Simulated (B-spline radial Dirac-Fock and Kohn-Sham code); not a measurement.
**X-ray scattering factor of Th⁶⁺**

System: the Th⁶⁺ ion, 1s2 2s2 2p6 3s2 3p6 3d10 4s2 4p6 4d10 4f14 5s2 5p6 5d10 6s2 6p4.

Input of the calculation (task.json; shells as n, l, electrons):

```json
{"items": [{
  "Z": 90,
  "q": 6,
  "cfg": [[1, 0, 2], [2, 0, 2], [2, 1, 6], [3, 0, 2], [3, 1, 6], [3, 2, 10], [4, 0, 2], [4, 1, 6], [4, 2, 10], [4, 3, 14], [5, 0, 2], [5, 1, 6], [5, 2, 10], [6, 0, 2], [6, 1, 4]],
  "A": 232,
  "rrms": 5.7848,
  "do": ["scatter"],
  "s": [0.0, 0.06, 0.07, 0.08, 0.1, 0.12, 0.14, 0.17, 0.2, 0.24, 0.28, 0.34, 0.4, 0.47, 0.56, 0.67, 0.8, 0.95, 1.13, 1.34, 1.59, 1.89, 2.25],
  "pz": [0, 0.1, 0.14, 0.21, 0.3, 0.42, 0.61, 0.88, 1.3, 1.8, 2.6, 3.7, 5.3, 7.7, 11.0, 16.0, 23.0, 33.0, 47.0, 67.0, 96.0],
  "hv_scatter": [1000, 2000, 5000, 10000, 20000, 30000, 200000, 1000000]
}]}
```

Run with: `python xray_run.py task.json out`

Method: configuration-average Dirac-Fock orbitals. Computed with an atomic code on a B-spline grid. f₀ is the Fourier transform of the spherical electron density, S the Waller-Hartree incoherent function, and s = sin θ/λ. The electron scattering factor follows from the Mott-Bethe formula f_e = 0.023934 Å⁻¹·(Z − f₀)/s².

| s (Å⁻¹) | f₀ | S | f_e (Å) |
| --- | --- | --- | --- |
| 0 | 84.000 | 0.000 | – |
| 0.06 | 82.997 | 0.979 | 46.560 |
| 0.07 | 82.644 | 1.312 | 35.929 |
| 0.08 | 82.244 | 1.684 | 29.005 |
| 0.1 | 81.310 | 2.527 | 20.799 |
| 0.12 | 80.217 | 3.472 | 16.260 |
| 0.14 | 78.990 | 4.484 | 13.445 |
| 0.17 | 76.954 | 6.069 | 10.804 |
| 0.2 | 74.759 | 7.673 | 9.120 |
| 0.24 | 71.715 | 9.770 | 7.598 |
| 0.28 | 68.667 | 11.777 | 6.513 |
| 0.34 | 64.285 | 14.585 | 5.324 |
| 0.4 | 60.250 | 17.152 | 4.450 |
| 0.47 | 55.992 | 19.916 | 3.685 |
| 0.56 | 51.129 | 23.263 | 2.967 |
| 0.67 | 45.956 | 27.151 | 2.348 |
| 0.8 | 40.779 | 31.407 | 1.841 |
| 0.95 | 35.862 | 35.758 | 1.436 |
| 1.13 | 31.041 | 40.101 | 1.105 |
| 1.34 | 26.409 | 44.176 | 0.848 |
| 1.59 | 21.993 | 48.262 | 0.644 |
| 1.89 | 18.181 | 52.571 | 0.481 |
| 2.25 | 15.329 | 57.111 | 0.353 |

f₀ starts at the number of electrons, 84, and has fallen to half at s ≈ 0.77 Å⁻¹. The sum of ⟨r²⟩ over the electrons is 38.59 bohr². For an ion f_e diverges as s goes to zero, because of the net charge.
